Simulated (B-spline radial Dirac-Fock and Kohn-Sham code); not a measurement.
## Diagram lines of Ac

System: neutral actinium, 1s2 2s2 2p6 3s2 3p6 3d10 4s2 4p6 4d10 4f14 5s2 5p6 5d10 6s2 6p6 6d3 (an excited configuration).

Input file task.json (cfg lists n, l and occupation; rrms is the nuclear radius in fm):

```json
{"items": [{
  "Z": 89,
  "q": 0,
  "cfg": [[1, 0, 2], [2, 0, 2], [2, 1, 6], [3, 0, 2], [3, 1, 6], [3, 2, 10], [4, 0, 2], [4, 1, 6], [4, 2, 10], [4, 3, 14], [5, 0, 2], [5, 1, 6], [5, 2, 10], [6, 0, 2], [6, 1, 6], [6, 2, 3]],
  "A": 227,
  "rrms": 5.6697,
  "do": ["binding"]
}]}
```

Launch: `python xray_run.py task.json out`

Level of theory: ΔSCF Dirac-Fock with Breit, self-energy and vacuum polarisation, finite nucleus, configuration average; a B-spline atomic structure program. A line energy is the difference of two single-hole energies; the list is a selection of electric-dipole transitions between resolved j subshells. Electron correlation is not included.

| line | energy (eV) | wavelength (Å) |
| --- | --- | --- |
| Kβ2' | 105821.8 | 0.11716 |
| Kβ2'' | 105630.6 | 0.11738 |
| Kβ1 | 102829.3 | 0.12057 |
| Kβ3 | 102089.1 | 0.12145 |
| Kα1 | 90881.6 | 0.13642 |
| Kα2 | 87669.8 | 0.14142 |
| Lγ4 | 19676.4 | 0.63012 |
| Lγ6 | 18997.5 | 0.65263 |
| Lγ3 | 18922.3 | 0.65523 |
| Lγ2 | 18731.0 | 0.66192 |
| Lγ1 | 18401.2 | 0.67378 |
| Lγ5 | 17805.9 | 0.69631 |
| Lβ3 | 15929.7 | 0.77832 |
| Lβ5 | 15792.0 | 0.78511 |
| Lβ1 | 15710.4 | 0.78919 |
| Lβ7 | 15591.5 | 0.79520 |
| Lβ2 | 15224.8 | 0.81436 |
| Lβ4 | 15189.5 | 0.81625 |
| Lβ15 | 15189.4 | 0.81626 |
| Lβ6 | 14594.1 | 0.84955 |

Values without a named source are computed, but for edge energies of neutral atoms, which are taken from tables.
